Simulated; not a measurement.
Results of a calculation; reference values are marked as such.
All-electron atom: Ra36+ in [Kr] 4d9.75 4f6 5p0.25 (fractional occupations, a model configuration).

Level of theory: scalar-relativistic Kohn-Sham, PBE, spin-unpolarised, spherical densities, point nucleus (a radial shooting solver on a logarithmic mesh with Libxc functionals).

Energy parts (hartree):
| part | energy |
|---|---|
| total | -24258.3576 |
| kinetic | 28174.3024 |
| electron-nucleus | -58434.8655 |
| Hartree | 6383.6070 |
| exchange-correlation | -381.4015 |

Orbitals (lengths in bohr, moments of r in powers of bohr; <r^-3> diverges for s and p1/2; r(90%) holds 90 % of the orbital's charge):
orbital  occ.  eigenvalue (hartree)  r(90%)  <r^-3>      <r^2>
1s          2             -3880.802  0.0268       -  0.0002957
2s          2             -753.7524  0.0953       -   0.004445
2p          6             -642.6242  0.0922   39450   0.003895
3s          2             -223.7146   0.231       -    0.02830
3p          6             -192.4442   0.240    9490    0.02983
3d         10             -163.7491   0.225    1094    0.02470
4s          2             -88.22137   0.471       -     0.1234
4p          6             -77.44273   0.502    2733     0.1385
4d       9.75             -66.30017   0.519   298.8     0.1440
4f          6             -54.92360   0.506   71.01     0.1289
5s          0             -45.92540   0.842       -     0.4092
5p       0.25             -41.55745   0.897    1009     0.4632
5d          0             -36.78073   0.950   111.2     0.5121
5f          0             -31.99793   0.990   26.33     0.5413
6p          0             -26.22194    1.40   505.4      1.153

The highest occupied level is 5p at -1130.8 eV. The configuration is held as typed, so some empty levels lie below it. The density falls to 0.001 e/bohr^3 at r = 1.18 bohr. Summed over all electrons, <r^2> = 3.887 bohr^2, which gives a Langevin (diamagnetic) susceptibility term of -3.08 x 10^-6 cm^3/mol.

Cost: the calculation behind this took 0.19 s of wall time on one thread of Arm Neoverse N1. The host was shared with other jobs.
